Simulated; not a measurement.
Ideal-gas functions of CH₅ClSeSi, SMILES `C[Se][SiH2]Cl` at 298.15 K and 1 bar, from a frequency run at PBE0-D4/def2-TZVP.

Molar mass 159.55 g/mol, point group C1 (symmetry number 1), electronic degeneracy 1, moments of inertia 97.729, 377.868, 425.597 u Å². Harmonic wavenumbers (cm⁻¹, unscaled): 58, 107, 129, 177, 403, 532, 546, 608, 711, 833, 917, 922, 938, 1308, 1462, 1469, 2235, 2259, 3080, 3183, 3185.

Use S(trans) = R[1.5 ln M + 2.5 ln T − 1.1517]; rotational temperatures θ = 24.2544 K / I; S(rot) = R[ln(√π/σ · √(T³/θAθBθC)) + 1.5]; for each mode x = 1.438777 ν̃/T, S = R[x/(eˣ − 1) − ln(1 − e⁻ˣ)] and H = RT x/(eˣ − 1); 1 cm⁻¹ = 0.0119627 kJ/mol; R = 8.31446 J/(mol·K).

By hand: the entropy, in J/(mol·K).

Translation 172.1. Rotation: θ = 0.2482, 0.0642, 0.057 K, giving 117.4. Vibration, mode by mode: 18.93, 13.90, 12.39, 9.87, 3.98, 2.44, 2.31, 1.82, 1.23, 0.76, 0.55, 0.54, 0.50, 0.11, 0.06, 0.06, 0.00, 0.00, 0.00, 0.00, 0.00, in all 69.4. Electronic 0.0. Sum 358.9 J/(mol·K).

By hand: H − E and G − E in kJ/mol, counted from the electronic energy.

Zero-point energy ½ × 25062 × 0.0119627 = 149.9; thermal vibration 10.6; translation, rotation and pV give 4 RT = 9.9. H − E = 170.4 kJ/mol, and G − E = 170.4 − 298.15 × 358.9/1000 = 63.4 kJ/mol.

Vibration gives 19 % of the entropy, 45.2 J/(mol·K) of it from the modes under 150 cm⁻¹: soft modes count most, and the harmonic formula is weakest for them. The sum counts one conformer and one mirror image; others add a mixing term.

Wall-clock times of runs on this molecule (9 atoms): PBE0-D4/def2-TZVP relaxation, 22 s; PBE0-D4/def2-TZVP vibrational analysis, 97 s. They ran on 4 threads (processor not recorded). The program was a development build.
